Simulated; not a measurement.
All-electron atom: neutral oganesson in [Rn] 5f14 6d10 7s2 7p6 (a chosen configuration; the ground configuration is not known).

Method: scalar-relativistic Kohn-Sham, PBE, spin-unpolarised, spherical densities, finite nucleus; Fermi nuclear charge, rms radius 6.14 fm (estimated from 0.836 A^(1/3) + 0.57 fm); computed with a radial shooting solver on a logarithmic mesh with Libxc functionals.

Energy parts (hartree):
| part | energy |
|---|---|
| total | -54157.1532 |
| kinetic | 75574.4539 |
| electron-nucleus | -147804.6111 |
| Hartree | 18829.2594 |
| exchange-correlation | -756.2554 |

Orbitals (lengths in bohr, moments of r in powers of bohr; r(max) is where P^2 peaks):
orbital  occ.  eigenvalue (hartree)    r(max)
1s          2             -8183.804  0.004488
2s          2             -1713.506   0.03068
2p          6             -1232.497   0.02960
3s          2             -465.7255   0.08998
3p          6             -338.3948    0.1006
3d         10             -269.7669   0.08394
4s          2             -137.1903    0.2001
4p          6             -96.10248    0.2291
4d         10             -70.06738    0.2324
4f         14             -47.01771    0.1949
5s          2             -37.95822    0.3962
5p          6             -24.09003    0.4618
5d         10             -14.39893    0.5062
5f         14              -5.69295    0.5453
6s          2              -8.14826    0.7669
6p          6              -4.11511    0.9350
6d         10              -1.32646     1.147
7s          2              -1.02043     1.615
7p          6              -0.26144     2.264

The highest occupied level is 7p at -7.114 eV. The electron density at the nucleus is 7.185e+07 e/bohr^3 (large components only).

Run time: the calculation behind this took 0.22 s (wall time) on one thread (processor not recorded).
